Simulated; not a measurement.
The numbers below are computed, except where a source is named.
Fractional charge and spin in the 7s shell of hassium: the spin-up occupation runs from 0 to 1 and the spin-down occupation from 0 to 1; the fullest corner is Hs, [Rn] 5f14 6d(up 3, down 3) 7s(up 1, down 1). Code: a radial shooting solver on a logarithmic mesh with Libxc functionals. Model: scalar-relativistic Kohn-Sham, PBEsol, spin-polarised, spherical densities, finite nucleus; Fermi nuclear charge, rms radius of each element as measured or else 0.836 A^(1/3) + 0.57 fm. Energy (eV) minus the two flat planes that join the four corners (they meet along the diagonal where the two added fractions sum to one electron); zero is where a piecewise linear energy would lie.

| down \ up | 0 | 0.25 | 0.5 | 0.75 | 1 |
|---|---|---|---|---|---|
| 0 | 0.000 | -0.715 | -0.951 | -0.710 | 0.000 |
| 0.25 | -0.715 | -0.899 | -0.612 | 0.141 | -0.653 |
| 0.5 | -0.951 | -0.612 | 0.188 | -0.563 | -0.865 |
| 0.75 | -0.710 | 0.141 | -0.563 | -0.823 | -0.645 |
| 1 | 0.000 | -0.653 | -0.865 | -0.645 | 0.000 |

Corners above the fullest one (they belong to Hs+ and the next ion): (up 1, down 0) 11.144 eV, (up 0, down 1) 11.144 eV, (up 0, down 0) 30.316 eV. With half an added electron in each spin the energy lies 0.188 eV from the planes, and with half an added electron in spin up alone -0.951 eV. The planes are only a guide here: the flat-plane condition holds for ground states with one frontier orbital, while this shell lies below other occupied shells, so the corners above the fullest one are inner-hole states and not the ground states of those ions.

Run times: 15 timed runs behind this needed 0.35 to 0.38 s of wall time each (median 0.36 s), on one thread (processor not recorded).
